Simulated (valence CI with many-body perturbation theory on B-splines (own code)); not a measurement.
# Hs LXVII: calculated level list

Calculated by relativistic CI+MBPT: six valence electrons over a frozen Dirac-Fock core [Kr], radial functions for each j: 7 s, 7 p, 8 d, 6 f, 4 g, 1 h, with the one-electron correlation potential Σ1, the two-electron term Σ2, the three-electron term Σ3, Breit, model QED; selected CI, second order for the rest, scaled by the run's own slope (own B-spline code, finite nucleus).

No measured spectrum was set against this ion. As an estimate, large intervals hold to a few tenths of a per cent, small ones and those within an open d or f shell to about a per cent. Among the levels kept, up to 480 cm⁻¹ of a level comes from second order outside the variational space, and about a tenth of that is noise between levels of different J, which matters for small intervals. The list stops below the first excitations out of the core. Only levels of the ground parity were solved; by the run's estimate the other parity begins above the list, which can be wrong where configurations are misplaced.

Levels 1 to 15 of 15, with energies above the lowest level, (4d3/2^4 4d5/2^2) J=4. "Leading %" is the weight of the configuration and term that name the level; weights of strongly mixed levels are sums over their largest components and can fall short, and the name can then belong to a minority configuration. In the jj column 3d3/2^4 stands for four electrons in 3d with j = 3/2.

```csv
No.,Configuration,Term,J,E (cm⁻¹),Leading %,Leading jj,g
1,4d6,3F,4,0,43,4d3/2^4 4d5/2^2 (99 %),1.205
2,4d6,3P,2,42339,35,4d3/2^4 4d5/2^2 (99 %),1.216
3,4d6,3P,0,151170,59,4d3/2^4 4d5/2^2 (99 %),
4,4d6,5D,3,1003000,52,4d3/2^3 4d5/2^3 (99 %),1.299
5,4d6,5D,4,1004800,47,4d3/2^3 4d5/2^3 (99 %),1.186
6,4d6,5D,1,1029600,39,4d3/2^3 4d5/2^3 (99 %),1.194
7,4d6,3G,5,1049400,63,4d3/2^3 4d5/2^3 (100 %),1.127
8,4d6,3H,6,1052300,62,4d3/2^3 4d5/2^3 (100 %),1.092
9,4d6,3F,2,1086400,46,4d3/2^3 4d5/2^3 (99 %),1.011
10,4d6,3D,3,1096000,35,4d3/2^3 4d5/2^3 (99 %),1.069
11,4d6,3P,0,1135200,51,4d3/2^3 4d5/2^3 (98 %),
12,4d6,3P,1,1170300,76,4d3/2^3 4d5/2^3 (99 %),1.296
13,4d6,1G,4,1173300,51,4d3/2^3 4d5/2^3 (99 %),1.050
14,4d6,3F,3,1177600,59,4d3/2^3 4d5/2^3 (99 %),1.054
15,4d6,1D,2,1180500,32,4d3/2^3 4d5/2^3 (98 %),1.116
```

The ionisation energy to 4d5 2D_5/2 of the next ion comes out as 4705.7 eV (NIST: 4700 ± 40 eV (theoretical)). All 15 levels together are meant to be complete up to 1944000 cm⁻¹.

Timing: the run behind this took 15 min of wall time on one thread of Intel Xeon at 2.3 GHz. The host was shared, so the time is rough.
